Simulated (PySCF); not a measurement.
C₈H₆N₂.
Structure used (GFN2-xTB), in Å, numbered top down from 1:
```xyz
16
C8H6N2 angstrom
C      3.0208   -0.6380    0.0047
C      2.0771    0.2783   -0.1717
C      0.6535   -0.0041   -0.0310
C     -0.2889    1.0067   -0.2356
C     -1.6393    0.7000   -0.0922
C     -2.6216    1.7015   -0.2919
N     -3.4102    2.5163   -0.4554
C     -2.0076   -0.6025    0.2495
C     -0.9894   -1.5272    0.4281
N      0.2899   -1.2454    0.2945
H      2.7562   -1.6481    0.2650
H      4.0663   -0.4081   -0.1043
H      2.3266    1.2979   -0.4333
H      0.0188    2.0076   -0.4999
H     -3.0447   -0.8737    0.3685
H     -1.2152   -2.5522    0.6936
```

Computed, not measured: CAM-B3LYP/def2-SVPD in PySCF (dipole) on a GFN2-xTB geometry, gas phase.

Take the most abundant isotopes and a rigid rotor. The values belong to one conformer with, in the numbering `[CH2:1]=[CH:2][c:3]1[cH:4][c:5]([C:6]#[N:7])[cH:8][cH:9][n:10]1`, C1–C2–C3–C4 180°.

What are A, B and C (MHz)?

Ia = 148.88, Ib = 592.19, Ic = 741.07 u·Å²; 505379 MHz·u·Å²/I gives A = 3395, B = 853.4, C = 682.0 MHz.

What kind of rotor is it?

An asymmetric top; Ray's κ = -0.874.

What does the inertial defect say?

Planar: Δ = Ic − Ia − Ib = 0.00 u·Å². For a rigid frame Δ = −2 Σ m c², so it vanishes when all atoms lie in the ab plane; here none is more than 0.01 Å from it.

Where do the levels up to J = 4 lie, in K?

Above 0(0,0), as E/k:
J = 1: 1(0,1) 0.074, 1(1,1) 0.196, 1(1,0) 0.204
J = 2: 2(0,2) 0.221, 2(1,2) 0.335, 2(1,1) 0.359, 2(2,1) 0.725, 2(2,0) 0.726
J = 3: 3(0,3) 0.440, 3(1,3) 0.543, 3(1,2) 0.593, 3(2,2) 0.946, 3(2,1) 0.948, 3(3,1) 1.577, 3(3,0) 1.577
J = 4: 4(0,4) 0.731, 4(1,4) 0.821, 4(1,3) 0.903, 4(2,3) 1.241, 4(2,2) 1.247, 4(3,2) 1.873, 4(3,1) 1.873, 4(4,1) 2.754, 4(4,0) 2.754

Which lines would a microwave search look for?

The dipole components are |μa| = 2.61 D, |μb| = 0.82 D, |μc| = 0.00 D; the mirror of this Cs structure is the ab plane, so μc vanishes by symmetry and there are no c-type lines. Intensities carry the squares of the components, which stand as 1.00 : 0.10 (a : b). Some lines, for components of 0.1 D or more:

```csv
type,branch,"J(Ka,Kc)",MHz,lower level (cm⁻¹)
a,Q,"2(1,1) ← 2(1,2)",514,0.233
b,R,"2(0,2) ← 1(1,1)",521,0.136
a,R,"1(0,1) ← 0(0,0)",1535,0.000
b,Q,"1(1,0) ← 1(0,1)",2713,0.051
b,Q,"2(1,1) ← 2(0,2)",2892,0.153
a,R,"2(1,2) ← 1(1,1)",2899,0.136
a,R,"2(0,2) ← 1(0,1)",3062,0.051
a,R,"2(1,1) ← 1(1,0)",3242,0.142
b,R,"1(1,1) ← 0(0,0)",4077,0.000
b,R,"2(1,2) ← 1(0,1)",5440,0.051
b,Q,"2(2,0) ← 2(1,1)",7632,0.250
b,Q,"2(2,1) ← 2(1,2)",8138,0.233
b,R,"2(2,1) ← 1(1,0)",10866,0.142
b,R,"2(2,0) ← 1(1,1)",11046,0.136
```

Estimate the classical rotational partition function at 10 K, 25 K and 200 K.

Point group Cs, symmetry number σ = 1; q = (√π/σ)·√((kT/h)³/(ABC)), k/h = 20836.6 MHz/K: 3790 at 10 K, 15000 at 25 K, 339000 at 200 K.

Not checked by GFN2-xTB frequencies. No vibrational averaging or centrifugal distortion is included, and the geometry carries the error of its method. Quadrupole hyperfine structure (14N) is left out.

The run took 81 s (with the writing of density and orbital grids) on one thread, x86-64 server, on a shared host. This is the CAM-B3LYP/def2-SVPD job that gave the dipole, with the excitations it also computed.
